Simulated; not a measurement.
Basis sets compared for trans-NiI2(SMe2)2 (C4H12I2NiS2). The state is a singlet with charge 0. Geometry PBE-D4/def2-SVP. The program on 2 threads of AMD EPYC 7R13 on a shared host and a share (18 GiB) of an NVIDIA H100 80GB HBM3; times are rough, and most runs start from earlier orbitals.

Cartesian coordinates in Å:
```
Ni -0.0394 -0.0891 0.0356
I -0.9970 0.2471 -2.2753
S -1.3184 1.4362 1.0142
C -2.7824 0.4289 1.4264
C -2.1202 2.6604 -0.0807
H -3.1967 -0.0257 0.5060
H -3.5351 1.0725 1.9230
H -2.4353 -0.3568 2.1224
H -2.6942 2.1746 -0.8909
H -2.7638 3.2946 0.5609
H -1.3129 3.2719 -0.5242
I 0.7814 -0.5583 2.3732
S 1.3179 -1.5328 -0.9645
C 2.3203 -2.6226 0.1070
C 2.6354 -0.3803 -1.4813
H 2.8730 -2.0517 0.8753
H 3.0034 -3.1868 -0.5589
H 1.6203 -3.3173 0.6061
H 3.0386 0.1523 -0.5985
H 3.4352 -0.9523 -1.9919
H 2.1699 0.3351 -2.1839
```

In the def2 sets I takes a core potential; there is no spin–orbit coupling. Single mean-field runs in def2-TZVP are fitted with def2-universal-jkfit. The restricted singlet is unstable towards broken spin symmetry in Hartree–Fock (as tested in another run); at PBE-D4/def2-SVP, PBE-D4/def2-TZVP, PBE0-D4/def2-SVP, PBE0-D4/def2-TZVP this wasn't settled. The order of the spin states hangs on the level: the triplet lies 0.16 eV below the singlet at PBE0-D4/def2-TZVP, but 0.37 eV above it at PBE-D4/def2-TZVP.

```csv
level,functions,energy (Eh),HOMO (eV),LUMO (eV),wall time
PBE-D4/def2-SVP,235,-3058.5137,-4.21,-3.36,4.9 s
PBE0-D4/def2-SVP,235,-3058.6459,-6.18,-2.34,5.5 s
```

Q: Estimate the rows for PBE-D4/def2-TZVP, PBE0-D4/def2-TZVP (with forces).

A: 
```tsv
level	functions	energy (Eh)	HOMO (eV)	LUMO (eV)	wall time
PBE-D4/def2-TZVP	415	-3059.2283	-4.70	-3.60	2.3 s
PBE0-D4/def2-TZVP (with forces)	415	-3059.3382	-6.34	-2.61	4.4 s
```
